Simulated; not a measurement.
Basis sets compared for [Mn(H2O)(CN)5]- (C5H2MnN5O⁻). Charge -1, multiplicity 4. Geometry PBE-D4/def2-SVP. The program on 2 threads of AMD EPYC 7R13 on a shared host and a share (18 GiB) of an NVIDIA H100 80GB HBM3; times are rough, and most runs start from earlier orbitals.

Cartesian coordinates in Å:
```
Mn -0.1886 -0.0988 -0.1669
O 0.5168 1.2050 1.3944
H 1.2914 1.5865 0.9232
H 0.9099 0.5225 1.9835
C -0.6627 -1.3104 -1.5535
N -0.9482 -2.0672 -2.4153
C -1.1091 1.4110 -1.0306
N -1.6339 2.3537 -1.5112
C 0.8291 -1.4847 0.8478
N 1.4691 -2.1590 1.5761
C -1.7939 -0.5228 0.8900
N -2.7332 -0.7502 1.5690
C 1.5104 0.4397 -1.0663
N 2.5427 0.8747 -1.4401
```

The 6-31G sets use Cartesian d functions. B3LYP takes the VWN-RPA correlation.

```csv
level,functions,energy (Eh),HOMO (eV),LUMO (eV),wall time
PBE-D4/def2-SVP,195,-1690.3781,-4.03,-2.07,9.5 s
B3LYP-D4/6-31G,132,-1691.5072,-5.31,-0.95,12 s
PBE0-D4/def2-SVP,195,-1690.3349,-5.57,-0.79,15 s
```

(1) Estimate the rows for PBE-D4/def2-TZVP, B3LYP-D4/def2-TZVP (with forces), PBE0-D4/def2-TZVP (with forces).

Results:

(1) 
| level | functions | energy (Eh) | HOMO (eV) | LUMO (eV) | wall time |
| --- | --- | --- | --- | --- | --- |
| PBE-D4/def2-TZVP | 398 | -1691.1678 | -4.39 | -2.44 | 9.5 s |
| B3LYP-D4/def2-TZVP (with forces) | 398 | -1692.0242 | -5.57 | -1.55 | 16 s |
| PBE0-D4/def2-TZVP (with forces) | 398 | -1691.1171 | -5.81 | -1.07 | 17 s |
